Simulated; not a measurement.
Reactions of BFH$_{3}$N, SMILES `NBF`.

Calculated with an electronic-structure code (gas phase, PBE0-D4/def2-TZVP geometries, no zero-point term in ΔE). CCSD(T)/CBS is the MP2 limit (def2-TZVPP, def2-QZVPP) plus CCSD(T) − MP2 in def2-TZVPP, frozen cores. This one scheme is used for every species, atoms too. No spin–orbit coupling; open shells (•) take unrestricted orbitals. Spin–orbit coupling would lower the free atoms: a little for F. Elements past krypton have def2 core potentials. Bonds to Ge, Se, Sn are less sure, by a few kJ/mol each and by 10 to 20 or more in all where they break to atoms, as the def2 sets lack core-valence functions. Scalar relativity is left out up to krypton. Each species was taken in one conformer, which may not be the lowest.

**Question.** Order these by ΔE at CCSD(T)/CBS, lowest first. (Best estimate.)
A. `NBF` + `NC=O` → `NBNC=O` + H–F
B. `NBF` + `[OH][GeH3]` → `FB[O][GeH3]` + NH₃
C. `NBF` + `O[SiH3]` → `NBO[SiH3]` + H–F
D. `NBF` + `C#C[SeH]` → `C#C[Se]BF` + NH₃
E. `NBF` + F• → `N[B]F`• + H–F
F. `NBF` + `N[CH2][SnH3]` → `FBN[CH2][SnH3]` + NH₃

**Answer.** E (-118.6 kJ/mol), B (-24.8 kJ/mol), F (-11.1 kJ/mol), C (+11.6 kJ/mol), A (+51.8 kJ/mol), D (+60.1 kJ/mol).

Largest T1 diagnostic: 0.016, for `NC=O`.

Wall times of runs on species here (2 to 12 atoms): PBE0-D4/def2-TZVPP single point (14 runs), 0.15 to 6.5 s each; PBE0-D4/def2-TZVP vibrational analysis (14 runs), 1.2 s to 4.6 min each. They ran on 2 to 4 threads of various AMD EPYC, Arm Neoverse and Intel Xeon processors (where recorded). Some hosts were shared, so the times are rough. The program was a development build.
